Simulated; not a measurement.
CH₂FNOSi, relaxed with RKS PBE-D4/def2-SVP from a rough embedded geometry. The force threshold is 0.03 eV/Å; the program also tests the step.

Charge 0, multiplicity 1.

Start:

```xyz
7

F    -1.982   -1.275    0.912
C    -0.897   -0.567    0.460
N    -0.500    0.646    0.800
Si    0.736    0.462   -0.421
O    -0.006   -0.953   -0.493
H     2.093    0.361    0.301
H     0.556    1.326   -1.560
```

| step | energy (eV) | largest force (eV/Å) | largest move (Å) |
| --- | --- | --- | --- |
| 1 | -15180.2808 | 7.004 | 0.000 |
| 2 | -15181.1815 | 3.594 | 0.117 |
| 3 | -15181.4441 | 0.642 | 0.084 |
| 4 (rejected) | -15181.4376 | 0.990 | 0.068 |
| 5 | -15181.4754 | 0.108 | 0.030 |
| 6 | -15181.4758 | 0.026 | 0.003 |

End:

```xyz
7

F    -1.881   -1.278    0.865
C    -0.887   -0.517    0.454
N    -0.609    0.678    0.862
Si    0.717    0.514   -0.316
O    -0.091   -1.076   -0.499
H     2.108    0.365    0.207
H     0.643    1.314   -1.574
```

Run time 6.5 s (4 threads of a server CPU on a shared host); peak host memory 0.17 GiB.
